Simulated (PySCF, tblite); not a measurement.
Isomers of C6H9S (doublet state). Computed with GFN2-xTB (tblite): harmonic, unscaled wavenumbers at the GFN2-xTB geometry, gas phase. Against measured fundamentals such values can be off by several per cent, at times by over 20. Modes of hydrogen on sulfur can be 10 to 20 % off. One conformer each. Open shells enter through the occupations alone, without spin polarisation, and single modes of such species can be off by tens of per cent.

Electronic energies: B3LYP/pcH-1 single points on the GFN2-xTB geometries (PySCF, gas phase).

```csv
SMILES,"electronic energy, lowest = 0 (kcal/mol)"
C#C[C@H]([CH]S)CC,31.3
C=C(C)[CH][C@H]1CS1,0.0
[H]/[C]=C\[C@@H](C)C(C)=S,29.5
[CH2]CSCC#CC,32.1
C#C[C@H]([CH]C)CS,36.1
[CH2]C(=C)C[C@H]1CS1,9.7
```

How do GFN2-xTB zero-point energies change the relative energies?

| SMILES | ZPE (kcal/mol) | of it from modes above 1550 cm⁻¹ | electronic (kcal/mol) | with ZPE, lowest = 0 (kcal/mol) | lowest mode (cm⁻¹) | rings |
| --- | --- | --- | --- | --- | --- | --- |
| C=C(C)[CH][C@H]1CS1 | 80.5 | 39.4 | 0.0 | 0.0 | 65 | 1 |
| [CH2]C(=C)C[C@H]1CS1 | 80.4 | 39.4 | 9.7 | 9.6 | 70 | 1 |
| [H]/[C]=C\[C@@H](C)C(C)=S | 79.4 | 41.6 | 29.5 | 28.5 | 42 | 0 |
| C#C[C@H]([CH]S)CC | 78.2 | 41.6 | 31.3 | 29.0 | 52 | 0 |
| [CH2]CSCC#CC | 78.2 | 42.4 | 32.1 | 29.8 | 3 | 0 |
| C#C[C@H]([CH]C)CS | 76.9 | 41.4 | 36.1 | 32.5 | 51 | 0 |

The zero-point energies span 3.6 kcal/mol, from `C#C[C@H]([CH]C)CS` to `C=C(C)[CH][C@H]1CS1`. The order is unchanged.

And how do the electronic energies of GFN2-xTB itself compare?

`C=C(C)[CH][C@H]1CS1` 0.0; `[CH2]C(=C)C[C@H]1CS1` 9.9; `[H]/[C]=C\[C@@H](C)C(C)=S` 33.2; `C#C[C@H]([CH]S)CC` 30.1; `[CH2]CSCC#CC` 36.5; `C#C[C@H]([CH]C)CS` 39.1 kcal/mol, lowest = 0. Against the energies above, taken from the same isomer `C=C(C)[CH][C@H]1CS1`, the largest difference is 4.4 kcal/mol.

What do entropy and thermal enthalpy add at 298.15 K and 1 bar (rigid rotor, harmonic oscillator, one conformer each)?

```csv
SMILES,point group,symmetry number,S (cal/(mol K)),H − H(0) (kcal/mol),ZPE + H − H(0) − TS (kcal/mol)
C=C(C)[CH][C@H]1CS1,C1,1,90.6,5.81,59.3
[CH2]C(=C)C[C@H]1CS1,C1,1,88.4,5.53,59.6
[H]/[C]=C\[C@@H](C)C(C)=S,C1,1,95.7,6.39,57.3
C#C[C@H]([CH]S)CC,C1,1,96.4,6.53,56.0
C#C[C@H]([CH]C)CS,C1,1,99.4,6.82,54.1
```

S holds R ln(2S + 1) for the spin.

Not tabulated: `[CH2]CSCC#CC` (lowest mode only 3 cm⁻¹).

Wall time of the runs with 16 atoms in the input: PySCF (6 runs), 65 s to 2 min each. They ran on one thread of various AMD EPYC and Arm Neoverse processors. The hosts were shared with other jobs.
